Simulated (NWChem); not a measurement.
```tsv
	SMILES	formula	geometry optimised at
A	C[O][AlH][F]	CH4AlFO	PBE0/def2-SVP
B	[F][Ge][I]	GeIF, singlet	PBE0/def2-SVP
C	[OH2]->[Au][I]	AuH2OI	PBE0/def2-SVP
D	Cl[Si]I	SiICl, singlet	PBE0/def2-SVP
```

Rank by vertical ionisation energy (ΔSCF), lowest first, as NWChem gives it at Hartree-Fock/def2-SVP; def2 core potentials past Kr. Flexible species stand in one conformer each, which need not be the lowest.

C (7.58 eV), D (8.79 eV), B (9.08 eV), A (9.93 eV)
